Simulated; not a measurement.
F₄Sn, charge -1, doublet, at a GFN2-xTB geometry (such geometries of metal compounds can be far from the true shape) (a state made from the parent by changing its charge; the spin is typed, not shown lowest) (core potentials on Sn) (a gas-phase anion, which may not be bound at this level); HF/def2-SVP run with an electronic-structure code.

A correct input:

The input:
Input:
```yaml
crystal:
  periodic: [false, false, false]
  atoms:
    - {symbol: F, position_ang: [-1.14349714, -1.78303274, -0.87539354]}
    - {symbol: Sn, position_ang: [0.00000000, 0.00000000, 0.00000000]}
    - {symbol: F, position_ang: [-1.36890091, 1.83770533, 0.04532888]}
    - {symbol: F, position_ang: [0.67888066, -0.49971285, 2.13131729]}
    - {symbol: F, position_ang: [1.83351739, 0.44504026, -1.30125264]}
basis:
  gaussian:
    orbitals: def2-SVP
hamiltonian:
  xc: hf
total_charge: -1
magnetization: {spin_polarized: true, initial_magnetization: 1}
```

It converges to -610.81337 Eh.

Edit:
```diff
   xc: hf
-total_charge: -1
+total_charge: -1.5
 magnetization: {spin_polarized: true, initial_magnetization: 1}
```

Task: What happens when this is run?

Result: The charge isn't a whole number. The program stops before any SCF cycle: `Error: invalid value for 'total_charge': a molecule in open space takes a whole number`.

Edit:
```diff
 total_charge: -1
-magnetization: {spin_polarized: true, initial_magnetization: 1}
+magnetization: {spin_polarized: true, initial_magnetization: 2}
```

Task: What does the program do after this edit?

Result: initial_magnetization was given the multiplicity, not the unpaired electrons. The program stops before any SCF cycle: `Error: a molecule whose nuclei and cores have a total charge of 58 cannot have a net charge of -1 together with 2 unpaired electrons`.

Edit:
```diff
 total_charge: -1
-magnetization: {spin_polarized: true, initial_magnetization: 1}
+magnetization: {spin_polarized: true, initial_magnetization: 3}
```

Task: What happens when this is run?

Result: 3 unpaired electrons were typed, another state of the same parity. The run ends without an error, but with the wrong result: -610.59180 Eh against -610.81337 Eh for the correct input (139.0 kcal/mol). Signs: <S^2> 3.79 in place of 0.81.

Edit:
```diff
   atoms:
-    - {symbol: F, position_ang: [-1.14349714, -1.78303274, -0.87539354]}
+    - {symbol: F, position: [-1.14349714, -1.78303274, -0.87539354]}
```

Task: What does the program do after this edit?

Result: position was typed without its unit. The program stops before any SCF cycle: `Error: invalid value for 'crystal.atoms': an atom of a molecule in open space has symbol and position_ang alone`.

Edit:
Input:
```diff
   gaussian:
-    orbitals: def2-SVP
+    orbital: def2-SVP
 hamiltonian:
```

Task: Predict the outcome of the edited job.

Result: A key is misspelt. The program stops before any SCF cycle: `Error: YAML parse error: error: line 11 column 5: unknown field 'orbital', expected one of orbitals, fitting, final_grid, nuclear_model, ghost_atoms, point_charges, symmetry_tolerance_ang, pivot_positions_ang, initial_orbitals, maximum_overlap, occupation`.
